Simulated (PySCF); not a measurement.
This PySCF input asks for the NMR shieldings of SMILES [CH2]1C[Se][GeH2][NH][CH2][GeH2]1, C₃H₁₁Ge₂NSe; the geometry comes from GFN2-xTB.

```python
import basis_set_exchange as bse
import numpy as np
from pyscf import gto, dft
from pyscf.prop import nmr

atoms = """
C     1.834475   -0.470203   -0.064367
C     1.878592    1.019735    0.210853
Se    0.724487    2.096684   -0.989310
Ge   -1.285572    1.635734    0.133588
N    -2.116272    0.110659   -0.378850
C    -1.416251   -1.126684   -0.652938
Ge    0.184706   -1.447686    0.479616
H     2.006106   -0.653885   -1.127813
H     2.665452   -0.938253    0.473253
H     1.577529    1.248144    1.236482
H     2.883826    1.414079    0.043570
H    -2.333516    2.704308   -0.039255
H    -0.927742    1.463677    1.597134
H    -2.889035    0.237967   -1.020049
H    -1.081772   -1.190686   -1.700641
H    -2.102187   -1.968973   -0.496014
H    -0.110981   -1.210871    1.938391
H     0.499395   -2.917430    0.344694
"""
names = dict.fromkeys(["C", "Se", "Ge", "N", "H"], "pcSseg-1")
basis = {el: gto.basis.parse(bse.get_basis(n, elements=[el], fmt="nwchem")) for el, n in names.items()}
mol = gto.M(atom=atoms, basis=basis, charge=0, verbose=0)
mf = dft.RKS(mol, xc="PBE0")
mf.grids.level = 2
mf.grids.alignment = dft.numint.BLKSIZE   # the property module wants whole blocks of grid points
mf.conv_tol = 1e-9
mf.kernel()

calc = nmr.RKS(mf)   # GIAO
C = mf.mo_coeff
Co = C[:, mf.mo_occ > 0]
resp = mf.gen_response(singlet=True, hermi=2)
def vind(x):   # induced exchange potential for any number of trial vectors
    d = np.einsum("pi,xij,qj->xpq", C, 2 * x.reshape(-1, C.shape[1], Co.shape[1]), Co, optimize=True)
    return np.einsum("xpq,pi,qj->xij", resp(d - d.transpose(0, 2, 1)), C, Co, optimize=True).ravel()
mo1, _ = nmr.rhf.solve_mo1(calc, with_cphf=vind)
sigma = calc.kernel(mo1)
for i, s in enumerate(sigma):   # ppm
    w = np.linalg.eigvalsh((s + s.T) / 2)
    print("%2d %-2s iso %8.1f  s11 %8.1f  s22 %8.1f  s33 %8.1f" % (i, mol.atom_pure_symbol(i), w.mean(), *w))
```

Problem. Give the expected output.

Solution. 
```
 0 C  iso    158.8  s11    141.1  s22    152.5  s33    182.7
 1 C  iso    151.4  s11    136.9  s22    149.3  s33    168.0
 2 Se iso   1780.8  s11   1445.3  s22   1730.4  s33   2166.6
 3 Ge iso   1334.4  s11   1101.6  s22   1405.7  s33   1495.9
 4 N  iso    233.7  s11    202.2  s22    225.3  s33    273.5
 5 C  iso    149.1  s11    130.9  s22    136.7  s33    179.6
 6 Ge iso   1479.7  s11   1344.8  s22   1501.3  s33   1592.9
 7 H  iso     30.1  s11     25.4  s22     28.9  s33     35.8
 8 H  iso     29.8  s11     22.4  s22     28.2  s33     38.8
 9 H  iso     29.1  s11     23.8  s22     27.8  s33     35.7
10 H  iso     28.4  s11     20.6  s22     27.5  s33     37.2
11 H  iso     26.4  s11     18.6  s22     21.4  s33     39.3
12 H  iso     26.2  s11     20.3  s22     21.7  s33     36.5
13 H  iso     31.1  s11     19.9  s22     29.7  s33     43.7
14 H  iso     28.3  s11     23.5  s22     26.9  s33     34.6
15 H  iso     28.3  s11     21.7  s22     27.7  s33     35.7
16 H  iso     27.5  s11     21.1  s22     23.0  s33     38.2
17 H  iso     27.9  s11     20.5  s22     22.4  s33     40.8
```

These numbers come from an equivalent density-fitted implementation of the same equations, which agrees with the script to about 0.01 ppm for H and up to a few tenths of a ppm for heavy atoms, so last digits may differ.

Relativistic effects, spin–orbit coupling among them, are left out; they matter for Ge, Se and for the light atoms bonded to it.

Size and cost of the density-fitted run: 246 basis functions, 2.2 min wall time on 1 thread of an Arm Neoverse N1, shared host; peak memory 1.2 GiB.
